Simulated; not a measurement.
Correlation energies from several functionals, in hartree. Species: Lr75+ [Ar] 3d10; As [Ar] 3d10 4s2 4p3; Cn [Rn] 5f14 6d10 7s2. All-electron calculation, non-relativistic Kohn-Sham, exchange-only B88, spin-polarised, spherical densities, point nucleus. Program: a radial shooting solver on a logarithmic mesh with Libxc functionals. Every spin shell is full or empty, so the densities are truly spherical. Functionals are evaluated on that one density, not self-consistently.

functional    Lr75+       As       Cn
PW92        -3.9241  -2.9252  -12.202
VWN5        -3.9344  -2.9393  -12.248
PZ          -3.9426  -2.9197  -12.220
Wigner      -1.5665  -1.6697  -6.0858
LYP         -1.5922  -1.5557  -6.2560
P86         -2.4507  -1.7706  -8.2915
AM05        -3.6550  -2.7002  -11.578
TPSS        -1.6988  -1.5584  -7.4124
revTPSS     -1.7085  -1.5836  -7.4645
SCAN        -1.6897  -1.5681  -7.4734
r2SCAN      -1.6914  -1.5793  -7.4734
B95         -2.5983  -1.8571  -9.2830
Tao-Mo      -1.6385  -1.4839  -7.2887

Cost: 3 timed runs behind this took 0.19 to 0.53 s of wall time each, on one thread (processor not recorded).
